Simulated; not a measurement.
Program: an electronic-structure code. Geometries: PBE0-D4/def2-TZVP. ΔE: electronic, gas phase. CBS: MP2 limit from def2 TZ/QZ plus the TZ coupled-cluster correction, frozen cores. DFT in def2-TZVPP. B3LYP here is the variant with VWN-RPA as its local correlation; programs differ in this. def2 core potentials past Kr. For Ag outer-core shells are correlated without core-valence functions, which leaves a few kJ/mol of doubt a bond. One conformer a species, not always the lowest.

Consider the formal exchange of groups at the Ag–F bond: `[F][Ag]` + `CSC(C)S` → `C[S][Ag]` + `CC(F)S`.

```csv
level,ΔE (eV)
B2PLYP,-0.64
PBE0,-0.70
B3LYP,-0.73
HF/def2-TZVPP,-0.55
CCSD(T)/def2-TZVPP,-0.58
SCS-MP2/def2-QZVPP,-0.45
MP2/CBS(def2),-0.46
CCSD/CBS(def2),-0.49
```

(1) What does CCSD(T)/CBS give? (Estimate.)

Largest T1 diagnostic among the species: 0.023, so the coupled-cluster value is less sure than usual.

## Answers

(1) The program gave: -0.50 eV. The listed levels differ from it by -0.14, -0.20, -0.23, -0.05, -0.08, 0.05, 0.04, 0.01 eV.

The D4 term adds +0.09 eV with B3LYP and +0.05 eV with PBE0; it sums over pairs of atoms, weighted by their polarisabilities, and B3LYP, whose exchange is more repulsive, gets the larger term. From PBE to PBE0 (25 % exact exchange), in def2-TZVPP and without D4, ΔE moves by +0.04 eV.

CCSD(T)/CBS has its own doubt, a few kJ/mol and more with outer-core shells, so smaller differences from it don't rank the levels.

Wall times of runs on species here (2 to 13 atoms): PBE0-D4/def2-TZVPP single point (4 runs), 0.6 to 7 s each on 2 to 4 threads; PBE0-D4/def2-TZVP vibrational analysis (3 runs), 5.5 s to 4.3 min each on 2 threads. They ran on various AMD EPYC, Arm Neoverse and Intel Xeon processors (where recorded). Some hosts were shared, and the program was a development build.
